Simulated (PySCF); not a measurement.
Screening by computed properties: pick the candidate that meets the target.

All species are isolated and taken at one optimised geometry, non-relativistic unless stated. Electronic properties by PySCF.

Dipoles, sizes and rotational constants follow the conformer. The torsions of the flexible species, by atom-mapped SMILES:
- `[F:1][C:2]([F:3])([F:4])[CH2:5][P:6]1[CH:7]=[CH:8][CH2:9][CH:10]=[CH:11]1`: F1–C2–C5–P6 -58°, C2–C5–P6–C7 173°
- `[CH2:1]=[CH:2][P:3]([CH3:4])[CH3:5]`: C1–C2–P3–C4 32°
- `[CH3:1][C:2](=[O:3])[c:4]1[cH:5][cH:6][cH:7][c:8]([NH2:9])[cH:10]1`: C1–C2–C4–C5 0°, H–N9–C8–C7 21°, H–N9–C8–C7 164°
- `[CH3:1][C:2]([CH3:3])([CH3:4])[S:5]([CH3:6])(=[O:7])=[O:8]`: C1–C2–S5–C6 180°
- `[CH3:1][CH2:2][CH2:3][C:4]([F:5])([F:6])[S:7](=[O:8])(=[O:9])[Cl:10]`: C1–C2–C3–C4 180°, C2–C3–C4–F5 62°, C3–C4–S7–O8 -65°

(1) Wanted: smallest rotational constant between 1 GHz and 2 GHz (GFN2-xTB) and HOMO energy below -6.5 eV (PBE0/pcSseg-1), at GFN2-xTB geometries. Which candidate meets both?
A. `C=CP(C)C`
B. `CS(C(C)(C)C)(=O)=O`
C. `CCCC(F)(F)S(=O)(=O)Cl`
D. `FC(F)(F)CP1C=CCC=C1`
E. `CC(=O)c1cccc(N)c1`

Answers

(1) B. Computed values:
| species | smallest rotational constant | HOMO energy |
| --- | --- | --- |
| FC(F)(F)CP1C=CCC=C1 | 0.484 GHz | -6.66 eV |
| CCCC(F)(F)S(=O)(=O)Cl | 0.555 GHz | -9.31 eV |
| CC(=O)c1cccc(N)c1 | 0.705 GHz | -6.17 eV |
| CS(C(C)(C)C)(=O)=O | 1.514 GHz | -7.95 eV |
| C=CP(C)C | 2.404 GHz | -6.40 eV |

Run times: 5 timed runs behind this (PBE0/pcSseg-1 NMR shielding; inputs of 14 to 20 atoms) took 21 to 80 s of wall time each (median 50 s), on one thread of Arm Neoverse N1 (where recorded). Some hosts were shared, so the times are rough.
